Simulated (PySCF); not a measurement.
This PySCF input asks for the NMR shieldings of `Br[B@@H-](C(=C)C)[PH3+]`, C$_{3}$H$_{9}$BBrP; the geometry comes from GFN2-xTB.

```python
import basis_set_exchange as bse
import numpy as np
from pyscf import gto, dft
from pyscf.prop import nmr

atoms = """
C    -1.349550   -1.267976   -1.000191
C    -0.817193   -0.351971   -0.199667
C    -1.333325    1.060293   -0.219144
B     0.388143   -0.704103    0.788356
P     2.003093    0.191736    0.197963
Br    0.375230    0.326052    2.528053
H    -2.156186   -1.041708   -1.681055
H    -1.007901   -2.289947   -0.997750
H    -1.817115    1.294109    0.729803
H    -0.512490    1.772455   -0.349290
H    -2.053919    1.210719   -1.020203
H     0.610085   -1.851746    0.981900
H     3.068292    0.091434    1.067764
H     2.694887    0.003817   -1.001637
H     1.903534    1.564825    0.153185
"""
names = dict.fromkeys(["C", "B", "P", "Br", "H"], "pcSseg-1")
basis = {el: gto.basis.parse(bse.get_basis(n, elements=[el], fmt="nwchem")) for el, n in names.items()}
mol = gto.M(atom=atoms, basis=basis, charge=0, verbose=0)
mf = dft.RKS(mol, xc="PBE0")
mf.grids.level = 2
mf.grids.alignment = dft.numint.BLKSIZE   # the property module wants whole blocks of grid points
mf.conv_tol = 1e-9
mf.kernel()

calc = nmr.RKS(mf)   # GIAO
C = mf.mo_coeff
Co = C[:, mf.mo_occ > 0]
resp = mf.gen_response(singlet=True, hermi=2)
def vind(x):   # induced exchange potential for any number of trial vectors
    d = np.einsum("pi,xij,qj->xpq", C, 2 * x.reshape(-1, C.shape[1], Co.shape[1]), Co, optimize=True)
    return np.einsum("xpq,pi,qj->xij", resp(d - d.transpose(0, 2, 1)), C, Co, optimize=True).ravel()
mo1, _ = nmr.rhf.solve_mo1(calc, with_cphf=vind)
sigma = calc.kernel(mo1)
for i, s in enumerate(sigma):   # ppm
    print("%2d %-2s %9.2f" % (i, mol.atom_pure_symbol(i), np.trace(s) / 3))
```

Q: Give the expected output.

A: 
```
 0 C      56.56
 1 C      32.91
 2 C     159.80
 3 B     122.47
 4 P     494.35
 5 Br   2629.61
 6 H      26.01
 7 H      26.08
 8 H      29.03
 9 H      30.08
10 H      29.98
11 H      28.03
12 H      27.86
13 H      27.37
14 H      27.67
```

These numbers come from an equivalent density-fitted implementation of the same equations, which agrees with the script to about 0.01 ppm for H and up to a few tenths of a ppm for heavy atoms, so last digits may differ.

Relativistic effects, spin–orbit coupling among them, are left out; they matter for Br and for the light atoms bonded to it.

Size and cost of the density-fitted run: 178 basis functions, 51 s wall time on 1 thread of an Arm Neoverse N1, shared host; peak memory 0.85 GiB.
